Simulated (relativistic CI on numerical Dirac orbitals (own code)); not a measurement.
## Slater and spin-orbit integrals, Am⁷²⁺

Calculated at this level of theory: Dirac-Coulomb-Breit CI, orbitals from a KLI potential per configuration, QED by a radiative potential, unscaled Slater integrals (own radial code, finite nucleus).

Slater integrals F^k, G^k are unscaled and averaged over j, outside the closed core [Ne]; ζ comes from projecting the Hamiltonian with its Breit term on Σ l·s of the shell.

- 3s²3p⁶3d⁵: F^2(3d,3d) = 819750, F^4(3d,3d) = 529690, ζ(3d) = 751410 cm⁻¹; <r>(3d) = 0.1246, <r^2>(3d) = 0.01799 (bohr units).
- 3s²3p⁵3d⁶: ζ(3p) = 6.1419e+06, F^2(3d,3d) = 819020, F^4(3d,3d) = 529190, F^2(3p,3d) = 711510, G^1(3p,3d) = 755110, G^3(3p,3d) = 503370, ζ(3d) = 747350 cm⁻¹; <r>(3p) = 0.1371, <r^2>(3p) = 0.02194, <r>(3d) = 0.1247, <r^2>(3d) = 0.01801 (bohr units).
- 3s²3p⁴3d⁷: F^2(3p,3p) = 699590, ζ(3p) = 6.1408e+06, F^2(3d,3d) = 818260, F^4(3d,3d) = 528680, F^2(3p,3d) = 711180, G^1(3p,3d) = 755180, G^3(3p,3d) = 503290, ζ(3d) = 743300 cm⁻¹; <r>(3p) = 0.1372, <r^2>(3p) = 0.02196, <r>(3d) = 0.1248, <r^2>(3d) = 0.01804 (bohr units).

Q: Give the Racah parameters of the d shell in 3s²3p⁶3d⁵.

A: B = F²/49 − 5F⁴/441 = 10724 cm⁻¹ and C = 35F⁴/441 = 42039 cm⁻¹.

Averages of the first 10 configurations, taken without configuration mixing, which lowers the lowest level and can move excited configurations by several eV; other configurations of the list can lie among them:

| Configuration | Parity | States | Average energy above the lowest level (eV) |
| --- | --- | --- | --- |
| 3s²3p⁶3d⁵ | even | 252 | 475.5 |
| 3s²3p⁵3d⁶ | odd | 1260 | 1457.0 |
| 3s²3p⁴3d⁷ | even | 1800 | 2450.2 |
| 3s3p⁶3d⁶ | even | 420 | 2568.3 |
| 3p⁶3d⁷ | even | 120 | 4676.6 |
| 3s3p⁵3d⁷ | odd | 1440 | 3547.5 |
| 3s²3p⁶3d⁴4s | even | 420 | 3810.0 |
| 3s²3p⁶3d⁴4p | odd | 1260 | 4236.7 |
| 3s²3p⁴3d⁶4s | even | 6300 | 5758.9 |
| 3s²3p⁵3d⁵4s | odd | 3024 | 4778.6 |

Timing: the calculation behind this took 1.8 s (wall time) on one thread (processor not recorded).
